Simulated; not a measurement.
Born–Oppenheimer molecular dynamics of AlH$_{5}$NOPSi (10 atoms, charge 0, multiplicity 1). It starts at the highest image of a converged band. Of that band: Neighbouring images differ by up to 1.6 eV, so the band resolves the path poorly. A vibrational analysis at the climbing image gives one clearly imaginary mode, 1505i cm⁻¹: a first-order saddle point.

These are results of an electronic-structure code, RKS B3LYP/def2-SVP, not measurements.

- ensemble: NVE (velocity Verlet)
- time step: 0.5 fs
- steps asked: 200
- starting velocities drawn for: 300 K
- seed: 3518

Frames 5 fs apart, positions in Å, forces in eV/Å.

Velocities at 5.0 fs (Å/ps):

```
Al -2.33 0.11 0.32
N 1.65 -3.34 -0.19
Si -0.36 3.30 -2.01
O 2.31 3.72 0.00
P 0.20 -3.72 0.60
H -6.43 -5.92 -3.05
H 9.37 6.92 16.37
H 13.82 11.96 -1.06
H -17.66 -12.63 20.69
H 7.59 6.80 -1.15
```

```xyz
10
Properties=species:S:1:pos:R:3:forces:R:3 time_fs=5.0 energy_less_start_eV=0.137 T=168
Al -1.085 1.606 -0.041 0.72 -0.26 -0.01
N 0.131 0.239 0.221 -0.66 0.54 -0.47
Si 0.040 -1.664 0.741 0.09 -0.66 0.82
O 1.648 -1.624 0.104 -0.30 -1.19 -0.18
P 1.798 -0.057 -0.316 0.80 1.32 -0.37
H -2.458 1.430 0.667 -0.31 -0.03 0.11
H -0.608 2.865 -0.868 -0.06 -0.02 -0.02
H 0.073 -0.277 1.464 -0.17 0.50 0.54
H -0.908 -2.482 -0.077 0.04 -0.04 -0.54
H 1.565 -0.075 -1.761 -0.15 -0.15 0.12
10
Properties=species:S:1:pos:R:3:forces:R:3 time_fs=10.0 energy_less_start_eV=0.230 T=78
Al -1.094 1.605 -0.040 0.38 -0.33 0.22
N 0.132 0.228 0.216 -0.85 0.67 -0.09
Si 0.038 -1.650 0.735 -0.39 -0.70 1.42
O 1.657 -1.617 0.103 -0.45 -1.68 -0.21
P 1.803 -0.069 -0.314 1.13 1.91 -0.42
H -2.511 1.399 0.656 0.17 0.03 -0.14
H -0.570 2.896 -0.788 -0.11 -0.04 -0.02
H 0.121 -0.176 1.495 -0.18 -0.05 -0.36
H -0.970 -2.532 -0.033 0.52 0.37 -0.40
H 1.581 -0.061 -1.755 -0.22 -0.18 0.01
10
Properties=species:S:1:pos:R:3:forces:R:3 time_fs=15.0 energy_less_start_eV=0.065 T=238
Al -1.099 1.601 -0.036 0.11 -0.13 0.17
N 0.120 0.228 0.211 -0.40 0.60 0.80
Si 0.033 -1.643 0.742 -0.38 -1.38 1.63
O 1.659 -1.632 0.098 -0.31 -0.70 -0.28
P 1.816 -0.068 -0.316 0.78 0.95 -0.34
H -2.534 1.373 0.617 0.20 0.03 -0.14
H -0.556 2.918 -0.715 -0.08 -0.01 -0.07
H 0.128 -0.065 1.445 -0.11 0.37 -1.20
H -0.923 -2.504 -0.092 0.35 0.31 -0.56
H 1.546 -0.089 -1.744 -0.16 -0.04 -0.01
10
Properties=species:S:1:pos:R:3:forces:R:3 time_fs=20.0 energy_less_start_eV=-0.424 T=710
Al -1.103 1.597 -0.031 -0.04 0.44 -0.35
N 0.102 0.238 0.215 0.27 0.86 -3.39
Si 0.024 -1.649 0.762 -0.68 -2.86 1.10
O 1.658 -1.658 0.089 0.26 0.99 -0.34
P 1.835 -0.060 -0.321 0.09 -0.79 -0.33
H -2.521 1.353 0.549 -0.30 -0.05 0.11
H -0.562 2.936 -0.658 -0.03 -0.01 -0.13
H 0.116 0.154 1.177 0.34 0.99 3.75
H -0.795 -2.401 -0.286 0.09 0.26 -0.57
H 1.475 -0.124 -1.732 -0.01 0.18 0.13
10
Properties=species:S:1:pos:R:3:forces:R:3 time_fs=25.0 energy_less_start_eV=-0.629 T=908
Al -1.108 1.596 -0.029 -0.75 0.69 -0.68
N 0.088 0.260 0.196 1.23 1.06 3.90
Si 0.010 -1.677 0.790 -0.55 -1.68 -0.99
O 1.660 -1.669 0.076 0.55 1.77 0.26
P 1.854 -0.057 -0.328 -0.70 -1.62 -0.16
H -2.560 1.325 0.502 -0.04 0.00 0.06
H -0.576 2.953 -0.626 -0.02 0.03 -0.04
H 0.169 0.587 1.317 0.10 -0.86 -2.92
H -0.639 -2.229 -0.582 0.02 0.42 0.72
H 1.404 -0.122 -1.699 0.16 0.18 -0.15
10
Properties=species:S:1:pos:R:3:forces:R:3 time_fs=30.0 energy_less_start_eV=-0.698 T=972
Al -1.120 1.602 -0.034 -1.50 0.55 -1.00
N 0.094 0.297 0.222 1.31 0.27 1.03
Si -0.008 -1.720 0.810 0.15 -0.34 -2.15
O 1.669 -1.656 0.067 0.48 1.41 0.79
P 1.869 -0.066 -0.336 -1.16 -1.35 -0.31
H -2.607 1.297 0.468 0.30 0.11 -0.06
H -0.595 2.977 -0.605 -0.02 0.01 0.03
H 0.264 0.865 1.079 0.62 -0.63 0.78
H -0.489 -1.970 -0.725 -0.48 -0.03 1.09
H 1.372 -0.081 -1.696 0.31 0.01 -0.19
10
Properties=species:S:1:pos:R:3:forces:R:3 time_fs=35.0 energy_less_start_eV=-0.635 T=913
Al -1.143 1.611 -0.047 -0.51 0.11 -0.61
N 0.120 0.336 0.267 2.02 1.71 1.79
Si -0.025 -1.765 0.813 1.01 0.66 -1.16
O 1.685 -1.622 0.068 0.02 -0.11 1.00
P 1.874 -0.085 -0.347 -0.94 -0.14 -0.68
H -2.601 1.291 0.422 -0.18 0.00 0.00
H -0.619 3.003 -0.579 -0.04 0.01 0.00
H 0.515 1.066 0.985 -0.62 -1.57 -0.20
H -0.455 -1.720 -0.643 -0.98 -0.50 -0.14
H 1.409 -0.038 -1.732 0.21 -0.19 0.00
10
Properties=species:S:1:pos:R:3:forces:R:3 time_fs=40.0 energy_less_start_eV=-0.795 T=1066
Al -1.172 1.622 -0.065 0.49 -0.27 -0.12
N 0.177 0.393 0.330 1.54 1.23 1.09
Si -0.034 -1.805 0.806 1.25 1.11 -0.86
O 1.701 -1.591 0.085 -1.00 -1.98 1.00
P 1.873 -0.104 -0.363 -0.18 1.72 -0.76
H -2.628 1.285 0.376 -0.26 -0.09 -0.04
H -0.654 3.033 -0.554 -0.10 0.02 -0.08
H 0.682 1.039 1.016 -1.01 -0.87 0.02
H -0.636 -1.578 -0.571 -0.52 -0.57 -0.28
H 1.490 -0.037 -1.773 -0.20 -0.30 0.05
10
Properties=species:S:1:pos:R:3:forces:R:3 time_fs=45.0 energy_less_start_eV=-0.927 T=1194
Al -1.196 1.631 -0.084 0.74 -0.59 0.44
N 0.251 0.461 0.399 0.65 0.25 0.59
Si -0.032 -1.835 0.791 0.61 1.29 -1.22
O 1.702 -1.588 0.117 -1.66 -2.14 0.63
P 1.870 -0.111 -0.385 0.34 2.21 -0.29
H -2.701 1.261 0.316 0.33 -0.03 -0.20
H -0.713 3.065 -0.548 -0.14 -0.04 -0.15
H 0.738 0.922 1.213 -0.89 -0.31 -0.44
H -0.927 -1.570 -0.548 0.63 -0.44 0.52
H 1.523 -0.104 -1.801 -0.60 -0.20 0.12
10
Properties=species:S:1:pos:R:3:forces:R:3 time_fs=50.0 energy_less_start_eV=-0.913 T=1181
Al -1.214 1.635 -0.100 1.42 -0.68 0.66
N 0.327 0.526 0.469 -0.27 0.09 0.54
Si -0.025 -1.855 0.767 0.45 0.80 0.01
O 1.680 -1.614 0.157 -1.40 -0.47 -0.24
P 1.869 -0.103 -0.409 0.05 0.73 0.58
H -2.712 1.226 0.215 0.19 -0.14 -0.08
H -0.804 3.088 -0.578 -0.08 -0.09 -0.18
H 0.698 0.848 1.426 -0.58 -0.36 -1.61
H -1.087 -1.662 -0.429 0.86 0.00 -0.04
H 1.420 -0.215 -1.796 -0.63 0.12 0.35
10
Properties=species:S:1:pos:R:3:forces:R:3 time_fs=55.0 energy_less_start_eV=-0.734 T=1007
Al -1.219 1.632 -0.110 2.06 -0.65 0.64
N 0.395 0.589 0.529 -1.46 -0.18 -0.79
Si -0.014 -1.869 0.743 0.61 0.14 1.77
O 1.637 -1.648 0.193 -0.36 1.01 -1.01
P 1.868 -0.088 -0.428 -1.06 -0.77 1.19
H -2.685 1.155 0.096 -0.17 -0.29 0.10
H -0.914 3.089 -0.650 0.03 -0.11 -0.14
H 0.584 0.736 1.546 0.35 0.04 -0.97
H -1.062 -1.754 -0.335 0.14 0.37 -1.22
H 1.177 -0.297 -1.709 -0.14 0.46 0.43
10
Properties=species:S:1:pos:R:3:forces:R:3 time_fs=60.0 energy_less_start_eV=-0.680 T=954
Al -1.206 1.624 -0.114 1.57 -0.93 0.55
N 0.435 0.645 0.564 -1.16 -0.09 -0.29
Si 0.001 -1.881 0.733 -1.00 -0.11 1.21
O 1.590 -1.667 0.215 1.14 1.66 -1.31
P 1.859 -0.079 -0.438 -2.29 -1.27 1.44
H -2.678 1.023 -0.001 0.31 -0.06 0.16
H -1.017 3.064 -0.753 0.13 -0.13 -0.01
H 0.601 0.694 1.602 0.27 0.20 -1.23
H -0.974 -1.767 -0.485 0.51 0.32 -0.41
H 0.904 -0.278 -1.532 0.52 0.40 -0.09
```

Of the whole run (100 fs, mean temperature of the second half 958 K): The conserved energy stayed within 0.51 meV per atom of its start (net change -0.42 meV per atom), so the integration is sound. The system heated up, since it started high on the potential surface and ran downhill. A run of 0.1 ps of so small a system gives no equilibrium averages. The orbitals stay closed-shell, which can raise the energy where a bond breaks towards radicals; this wasn't checked here.

Run time: 8.1 min on 2 threads of Arm Neoverse V2, with other jobs on the host, peak memory 0.24 GiB.
